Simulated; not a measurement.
Values are calculated unless marked as measured or tabulated.
All-electron atom: the plutonium ion Pu27+ in [Kr] 4d10 4f14 5s2 5p5. Code: a radial shooting solver on a logarithmic mesh with Libxc functionals. Model: Dirac Kohn-Sham, relativistic LDA (MacDonald-Vosko exchange, VWN5 correlation), spin-unpolarised, spherical densities, finite nucleus; open shells fill j = l - 1/2 first; Fermi nuclear charge, rms radius 5.8948 fm.

Spin-orbit splittings of the eigenvalues, e(l+1/2) - e(l-1/2), with zeta = 2 splitting/(2l+1) and mean radii in bohr:

| shell | occ. | splitting (eV) | zeta (eV) | <r> j=l-1/2 | <r> j=l+1/2 |
|---|---|---|---|---|---|
| 2p | 6 | 4193 | 2796 | 0.04436 | 0.05479 |
| 3p | 6 | 975.3 | 650.2 | 0.1340 | 0.1527 |
| 3d | 10 | 197.3 | 78.91 | 0.1313 | 0.1368 |
| 4p | 6 | 261.4 | 174.3 | 0.3059 | 0.3418 |
| 4d | 10 | 48.63 | 19.45 | 0.3360 | 0.3464 |
| 4f | 14 | 13.27 | 3.791 | 0.3295 | 0.3344 |
| 5p | 5 | 78.10 | 52.07 | 0.6178 | 0.6734 |
| 5d | 0 | 14.27 | 5.709 | 0.7039 | 0.7188 |

Timing: the calculation behind this needed 0.14 s (wall time) on one thread (processor not recorded).
